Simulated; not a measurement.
Isoelectronic series with 8 electrons, all held in the configuration [He] 2s2 2p4, which need not be the ground one along the series. Calculated with a radial shooting solver on a logarithmic mesh with Libxc functionals: scalar-relativistic Kohn-Sham, PBE, spin-polarised, spherical densities, finite nucleus; open shells are filled with parallel spins first (spin-orbit coupling, left out, can overturn this in heavy ions); Fermi nuclear charge, rms radius of each element as measured or else 0.836 A^(1/3) + 0.57 fm. Total energies (hartree) and orbital eigenvalues (hartree):

ion,E (hartree),2p down,2p up,2s down,2s up
O,-75.05759,-0.26407,-0.37571,-0.80730,-0.92668
Al5+,-230.62896,-6.31841,-6.59284,-7.66588,-7.91418
Ar10+,-474.77957,-18.72474,-19.15945,-20.92970,-21.30534
V15+,-808.36856,-37.44948,-38.04439,-40.61000,-41.11307
Ni20+,-1232.68422,-62.52804,-63.28360,-66.81271,-67.44428
As25+,-1749.40574,-94.01747,-94.93439,-99.68877,-100.4505
Sr30+,-2360.63122,-131.9915,-133.0707,-139.4326,-140.3266
Tc35+,-3068.91230,-176.5395,-177.7821,-186.2856,-187.3146
Cd40+,-3877.31336,-227.7664,-229.1739,-240.5423,-241.7094
I45+,-4789.48521,-285.7931,-287.3669,-302.5587,-303.8676
Ce50+,-5809.7491,-350.7566,-352.4984,-372.7628,-374.2177
Eu55+,-6943.1880,-422.8108,-424.7227,-451.6664,-453.2723
Er60+,-8195.8849,-502.1271,-504.2112,-539.8891,-541.6515
Ta65+,-9575.0326,-588.8954,-591.1543,-638.1764,-640.1018
Pt70+,-11089.2262,-683.3252,-685.7614,-747.4342,-749.5297
Bi75+,-12748.7499,-785.6463,-788.2631,-868.7670,-871.0408
Ra80+,-14565.8122,-896.1113,-898.9120,-1003.520,-1005.981
Np85+,-16556.4740,-1014.994,-1017.983,-1153.451,-1156.110
Cf90+,-18738.9266,-1142.597,-1145.778,-1320.657,-1323.526
Lr95+,-21137.0141,-1279.247,-1282.625,-1507.896,-1510.988
Hs100+,-23782.2793,-1425.299,-1428.880,-1718.847,-1722.177
Og110+,-29975.6633,-1747.209,-1751.217,-2231.642,-2235.495

Run times: 22 timed runs behind this took 0.11 to 0.13 s of wall time each (median 0.11 s), on one thread (processor not recorded).
